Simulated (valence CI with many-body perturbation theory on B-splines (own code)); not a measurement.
**E1 line list for Rg95+**

Computed by valence CI with perturbative core correlation (CI+MBPT): six valence electrons over a frozen Dirac-Fock core [Ne], a basis of 9 s, 9 p, 8 d, 6 f, 3 g, 1 h functions for each j, with the one-electron correlation potential Σ1 (screened to all orders), the two-electron term Σ2, the three-electron term Σ3, Breit, model QED; selected single and double excitations, second order for the rest, scaled by the run's own slope (own B-spline code, finite nucleus).

No measured spectrum was set against this ion. As an estimate, large intervals hold to a few tenths of a per cent, small ones and those within an open d or f shell to about a per cent. Among the levels kept, up to 1700 cm⁻¹ of a level comes from second order outside the variational space, and about a tenth of that is noise between levels of different J, which matters for small intervals. The start configuration was taken from a lighter ion of the sequence.

Lines 51 to 100 of 176 in falling wavelength, among levels below 29790 × 10³ cm⁻¹, chosen from the strongest by gf and those to the six lowest levels. Wavelengths and rates use the calculated energies. Electric multipoles are in the length gauge with retardation, E1 and E2 with the static RPA response of the core. Weak lines are less certain than strong ones. Lines between different terms over intervals too small for the method are left out, as are lines whose strength nearly cancels. The highest levels of a list are the least certain.

Levels are named by their leading jj configuration (3d3/2^4 stands for four electrons in 3d with j = 3/2), which in mixed levels can hold well under half, so a name can repeat and another be missing. Letters in brackets count levels of one name in rising energy.

| λ vac (Å) | Upper | Lower | A (s⁻¹) | log gf | Branch % |
| --- | --- | --- | --- | --- | --- |
| 32.29 | (3s 3p1/2^2 3p3/2^2 3d3/2) J=2 [c] | (3s^2 3p1/2 3p3/2^2 3d3/2) J=3 [b] | 2.08e+10 | -1.79 | 0.0 |
| 32.25 | (3s^2 3p1/2 3p3/2^2 3d3/2) J=0 | (3s^2 3p1/2 3p3/2^3) J=1 | 4.77e+10 | -2.13 | 21.2 |
| 32.17 | (3s^2 3p1/2^2 3d3/2 3d5/2) J=3 | (3s^2 3p1/2^2 3p3/2 3d5/2) J=3 | 9.76e+09 | -1.97 | 0.3 |
| 32.03 | (3s 3p1/2^2 3p3/2^2 3d3/2) J=1 [b] | (3s^2 3p1/2 3p3/2^2 3d3/2) J=0 | 4.45e+10 | -1.69 | 0.1 |
| 31.85 | (3s^2 3p1/2 3p3/2 3d3/2^2) J=3 [a] | (3s^2 3p1/2 3p3/2^2 3d3/2) J=4 | 1.41e+11 | -0.82 | 0.4 |
| 31.81 | (3s 3p1/2^2 3p3/2^2 3d3/2) J=1 [b] | (3s^2 3p1/2 3p3/2^2 3d3/2) J=2 [a] | 4.49e+10 | -1.69 | 0.1 |
| 31.52 | (3s^2 3p1/2 3p3/2 3d3/2^2) J=1 | (3s^2 3p1/2 3p3/2^2 3d3/2) J=1 [b] | 3.94e+10 | -1.75 | 0.3 |
| 31.51 | (3s 3p1/2^2 3p3/2^2 3d3/2) J=3 | (3s 3p1/2^2 3p3/2^3) J=2 | 3.04e+10 | -1.50 | 0.1 |
| 31.49 | (3s^2 3p1/2 3p3/2 3d3/2^2) J=2 | (3s^2 3p1/2 3p3/2^2 3d3/2) J=2 [a] | 8.26e+09 | -2.21 | 0.1 |
| 31.48 | (3s^2 3p1/2^2 3d3/2 3d5/2) J=1 | (3s^2 3p1/2^2 3p3/2 3d5/2) J=1 | 9.14e+09 | -2.39 | 0.3 |
| 31.35 | (3s 3p1/2^2 3p3/2^2 3d3/2) J=0 | (3s^2 3p1/2 3p3/2^2 3d3/2) J=1 [b] | 2.47e+11 | -1.44 | 0.7 |
| 30.89 | (3s^2 3p1/2^2 3p3/2 3d3/2) J=2 | (3s^2 3p1/2^2 3p3/2^2) J=2 | 2.65e+10 | -1.72 | 100.0 |
| 30.78 | (3s 3p1/2^2 3p3/2^2 3d3/2) J=1 [b] | (3s^2 3p1/2 3p3/2^2 3d3/2) J=1 [a] | 2.00e+10 | -2.07 | 0.1 |
| 30.74 | (3s^2 3p1/2^2 3d3/2^2) J=2 | (3s^2 3p1/2^2 3p3/2 3d3/2) J=1 | 2.49e+10 | -1.75 | 32.2 |
| 30.73 | (3s^2 3p1/2^2 3d3/2 3d5/2) J=2 | (3s^2 3p1/2^2 3p3/2 3d5/2) J=3 | 1.98e+10 | -1.85 | 0.6 |
| 30.66 | (3s 3p1/2^2 3p3/2^2 3d3/2) J=1 [c] | (3s^2 3p1/2 3p3/2^2 3d3/2) J=2 [b] | 1.75e+10 | -2.13 | 0.0 |
| 30.64 | (3s^2 3p1/2^2 3d3/2^2) J=2 | (3s^2 3p1/2^2 3p3/2 3d3/2) J=3 | 2.15e+10 | -1.82 | 27.9 |
| 30.63 | (3s^2 3p1/2 3p3/2 3d3/2^2) J=1 | (3s^2 3p1/2 3p3/2^2 3d3/2) J=0 | 5.44e+09 | -2.64 | 0.0 |
| 30.36 | (3s^2 3p1/2^2 3d3/2 3d5/2) J=4 | (3s^2 3p1/2^2 3p3/2 3d5/2) J=3 | 1.04e+10 | -1.89 | 0.3 |
| 30.32 | (3s 3p1/2^2 3p3/2^2 3d3/2) J=2 [b] | (3s^2 3p1/2 3p3/2^2 3d3/2) J=1 [b] | 1.31e+10 | -2.04 | 0.0 |
| 30.15 | (3s 3p1/2^2 3p3/2^2 3d3/2) J=2 [c] | (3s^2 3p1/2 3p3/2^2 3d3/2) J=2 [b] | 1.00e+10 | -2.17 | 0.0 |
| 30.08 | (3s 3p1/2^2 3p3/2^2 3d3/2) J=2 [b] | (3s^2 3p1/2 3p3/2^2 3d3/2) J=3 [a] | 2.34e+10 | -1.80 | 0.1 |
| 30.01 | (3s^2 3p1/2^2 3d3/2 3d5/2) J=3 | (3s^2 3p1/2^2 3p3/2 3d5/2) J=2 | 1.80e+10 | -1.77 | 0.6 |
| 29.84 | (3s^2 3p1/2 3p3/2 3d3/2^2) J=4 | (3s^2 3p1/2 3p3/2^2 3d3/2) J=4 | 1.44e+10 | -1.76 | 0.0 |
| 29.82 | (3s^2 3p1/2^2 3p3/2 3d3/2) J=3 | (3s^2 3p1/2^2 3p3/2^2) J=2 | 1.13e+10 | -1.98 | 100.0 |
| 29.81 | (3s^2 3p1/2 3p3/2^2 3d3/2) J=2 [b] | (3s^2 3p1/2 3p3/2^3) J=2 | 1.52e+10 | -2.00 | 0.2 |
| 29.74 | (3s^2 3p1/2 3p3/2 3d3/2^2) J=3 [b] | (3s^2 3p1/2 3p3/2^2 3d3/2) J=4 | 1.04e+10 | -2.02 | 0.0 |
| 29.72 | (3s^2 3p1/2^2 3p3/2 3d3/2) J=1 | (3s^2 3p1/2^2 3p3/2^2) J=2 | 4.13e+10 | -1.78 | 70.0 |
| 29.58 | (3s^2 3p1/2^2 3d3/2^2) J=2 | (3s^2 3p1/2^2 3p3/2 3d3/2) J=2 | 3.09e+10 | -1.69 | 39.9 |
| 29.26 | (3s^2 3p1/2 3p3/2 3d3/2^2) J=4 | (3s^2 3p1/2 3p3/2^2 3d3/2) J=3 [a] | 1.12e+10 | -1.89 | 0.0 |
| 29.21 | (3s^2 3p1/2 3p3/2 3d3/2^2) J=2 | (3s 3p1/2^2 3p3/2^3) J=2 | 4.36e+09 | -2.55 | 0.0 |
| 28.84 | (3s^2 3p1/2^2 3d3/2 3d5/2) J=3 | (3s^2 3p1/2^2 3p3/2 3d5/2) J=4 | 1.43e+10 | -1.90 | 0.4 |
| 28.44 | (3s^2 3p1/2 3p3/2 3d3/2^2) J=3 [b] | (3s^2 3p1/2 3p3/2^2 3d3/2) J=2 [a] | 1.41e+10 | -1.92 | 0.0 |
| 28.35 | (3s 3p1/2^2 3p3/2^2 3d3/2) J=1 [c] | (3s^2 3p1/2 3p3/2^2 3d3/2) J=1 [b] | 1.80e+10 | -2.19 | 0.0 |
| 28.24 | (3s^2 3p1/2 3p3/2 3d3/2^2) J=3 [a] | (3s 3p1/2^2 3p3/2^3) J=2 | 4.17e+09 | -2.46 | 0.0 |
| 28.02 | (3s^2 3p1/2^2 3d3/2 3d5/2) J=1 | (3s^2 3p1/2^2 3p3/2 3d5/2) J=2 | 3.33e+10 | -1.93 | 1.0 |
| 27.98 | (3s^2 3p1/2 3p3/2^2 3d3/2) J=3 [b] | (3s^2 3p1/2 3p3/2^3) J=2 | 5.84e+09 | -2.32 | 0.0 |
| 27.71 | (3s 3p1/2^2 3p3/2^2 3d3/2) J=2 [c] | (3s^2 3p1/2 3p3/2^2 3d3/2) J=3 [a] | 4.36e+10 | -1.60 | 0.0 |
| 27.65 | (3s^2 3p1/2^2 3d3/2^2) J=0 | (3s^2 3p1/2^2 3p3/2 3d3/2) J=1 | 1.07e+11 | -1.91 | 100.0 |
| 27.47 | (3s 3p1/2^2 3p3/2^2 3d3/2) J=1 [c] | (3s^2 3p1/2 3p3/2^2 3d3/2) J=2 [a] | 3.42e+10 | -1.94 | 0.0 |
| 27.38 | (3s^2 3p1/2^2 3d3/2 3d5/2) J=4 | (3s^2 3p1/2^2 3p3/2 3d5/2) J=4 | 4.31e+10 | -1.36 | 1.3 |
| 27.32 | (3s 3p1/2^2 3p3/2^2 3d3/2) J=2 [b] | (3s 3p1/2^2 3p3/2^3) J=2 | 8.19e+09 | -2.34 | 0.0 |
| 27.06 | (3s 3p1/2^2 3p3/2^2 3d3/2) J=2 [c] | (3s^2 3p1/2 3p3/2^2 3d3/2) J=2 [a] | 8.98e+09 | -2.31 | 0.0 |
| 26.82 | (3s^2 3p1/2 3p3/2^2 3d3/2) J=2 [c] | (3s^2 3p1/2 3p3/2^3) J=2 | 7.38e+09 | -2.40 | 0.0 |
| 25.44 | (3s^2 3p1/2 3p3/2^2 3d3/2) J=1 [c] | (3s^2 3p1/2 3p3/2^3) J=1 | 2.67e+10 | -2.11 | 0.0 |
| 24.81 | (3s^2 3p1/2 3p3/2^2 3d3/2) J=1 [d] | (3s^2 3p1/2 3p3/2^3) J=2 | 1.08e+10 | -2.53 | 0.0 |
| 13.36 | (3s^2 3p1/2^2 3d5/2^2) J=2 | (3s^2 3p1/2^2 3p3/2 3d5/2) J=1 | 1.69e+12 | -0.64 | 24.8 |
| 13.32 | (3s^2 3p1/2^2 3d5/2^2) J=4 | (3s^2 3p1/2^2 3p3/2 3d5/2) J=3 | 4.55e+12 | 0.04 | 72.6 |
| 13.23 | (3s^2 3p1/2^2 3d3/2 3d5/2) J=3 | (3s^2 3p1/2^2 3p3/2 3d3/2) J=3 | 5.74e+11 | -0.98 | 18.0 |
| 13.19 | (3s^2 3p1/2^2 3p3/2 3d5/2) J=2 | (3s^2 3p1/2^2 3p3/2^2) J=2 | 2.09e+12 | -0.56 | 100.0 |

(1) How does gf follow from A for the line at 24.81 Å?

## Answers

(1) gf = 1.4992 × (2J+1)_upper × A / σ², with σ = 4030968 cm⁻¹ and 2J+1 = 3: gf = 0.00298.

The run behind this took 6.8 min on one thread of Intel Xeon at 2.3 GHz. The host was shared, so the time is rough.
